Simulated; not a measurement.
Species: neutral rhenium. Configuration: [Xe] 4f14 5d4 6s2 7s1 (not the ground configuration).

Method: scalar-relativistic Kohn-Sham, BP86, spin-polarised, spherical densities, point nucleus; open shells are filled with parallel spins first (spin-orbit coupling, left out, can overturn this in heavy ions); computed with a radial shooting solver on a logarithmic mesh with Libxc functionals.

Energy parts (hartree):
part                       energy
total                 -16694.0938
kinetic                18452.4018
electron-nucleus      -41308.8407
Hartree                 6494.5923
exchange-correlation    -332.2472

Orbitals (lengths in bohr, moments of r in powers of bohr; r(90%) holds 90 % of the orbital's charge):
orbital,occ.,eigenvalue (hartree),r(90%),<r>,<1/r>
1s down,1,-2634.316,0.0329,0.01803,88.81
1s up,1,-2634.316,0.0329,0.01803,88.81
2s up,1,-456.9365,0.118,0.07620,20.77
2s down,1,-456.9289,0.118,0.07620,20.77
2p up,3,-398.7565,0.111,0.06834,18.75
2p down,3,-398.7504,0.111,0.06834,18.75
3s up,1,-105.9834,0.289,0.1974,7.694
3s down,1,-105.9811,0.289,0.1974,7.694
3p up,3,-88.83057,0.296,0.1979,7.086
3p down,3,-88.82789,0.296,0.1979,7.086
3d up,5,-69.39475,0.278,0.1792,6.690
3d down,5,-69.38963,0.278,0.1792,6.690
4s up,1,-22.31645,0.632,0.4405,3.275
4s down,1,-22.30933,0.632,0.4405,3.275
4p up,3,-16.69100,0.681,0.4686,2.971
4p down,3,-16.68432,0.681,0.4686,2.971
4d up,5,-9.63679,0.749,0.5001,2.647
4d down,5,-9.62890,0.748,0.4999,2.648
5s up,1,-3.41153,1.49,1.036,1.292
5s down,1,-3.34713,1.48,1.030,1.302
5p up,3,-2.00781,1.76,1.205,1.090
5p down,3,-1.92449,1.74,1.197,1.101
4f up,7,-1.81214,0.958,0.5818,2.161
4f down,7,-1.79712,0.949,0.5782,2.168
5d up,4,-0.44914,2.75,1.776,0.7320
6s up,1,-0.39470,4.02,2.761,0.4609
5d down,0,-0.35413,2.89,1.830,0.7196
6s down,1,-0.33858,4.26,2.901,0.4357
6p up,0,-0.16605,5.81,3.814,0.3344
6p down,0,-0.13875,6.17,4.060,0.3099
7s up,1,-0.06412,11.2,7.898,0.1538
6d up,0,-0.02337,13.2,8.986,0.1329

The highest occupied level is 7s up at -1.745 eV. The configuration is held as typed, so some empty levels lie below it. Summed over all electrons, <r^2> = 125.8 bohr^2, which gives a Langevin (diamagnetic) susceptibility term of -99.6 x 10^-6 cm^3/mol. Spin moment in Bohr magnetons: 5.

Time and hardware: the calculation behind this took 0.37 s (wall time) on one thread of Arm Neoverse V2. The host was shared with other jobs, which can slow a run.
